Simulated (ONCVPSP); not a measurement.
## Plane-wave convergence, ONCV potential for Ge

germanium (Ge), optimised norm-conserving Vanderbilt (ONCV), made with ONCVPSP 4.0.1 (PBE, scalar-relativistic). Core [Ar], reference 3d10 4s2 4p2. Waves: 4s: rc 1.90 bohr, ncon 3, nbas 7, qcut 3.7 1/bohr, 2 projectors, debl 1.2 Ha; 4p: rc 1.95 bohr, ncon 4, nbas 8, qcut 4.9 1/bohr, 3 projectors, debl 1.4 Ha; 3d: rc 1.05 bohr, ncon 4, nbas 9, qcut 11.9 1/bohr, local. Local part: the d channel. Core correction: Teter function, fcfact 2, rcfact 1.15.

Task: For each optimised wave give the share of its norm inside rc, the residual kinetic energy above qcut (Ha) and the cutoffs (Ha) for errors of 10, 1, 0.1 and 0.01 mHa per electron.

Result:

```
         wave  norm inside rc  residual KE  10 mHa  1 mHa  0.1 mHa  0.01 mHa
           4s           0.450      8.8e-04     4.4    7.0     33.6      58.8
s projector 2           0.204      1.8e-03     5.4    7.6     22.1      50.3
           4p           0.232      1.9e-05     1.9    7.1     10.2      15.6
p projector 2           0.254      1.4e-04     6.3    9.1     17.1      66.9
p projector 3           0.129      2.4e-03     8.1   21.0     78.8      91.7
           3d           0.826      1.7e-03    62.4   89.5    269.8     355.9
```

The occupied waves need 89 Ha and 270 Ha for 1 and 0.1 mHa. Note: ghosts flagged at negative energy: s at -241.7 eV; GHOST(+) flagged for p at 71.7 eV. A true bound ghost makes a file unfit for plane-wave use.

Time and hardware: the ONCVPSP run behind this took 4.3 s of wall time on one thread (processor not recorded).
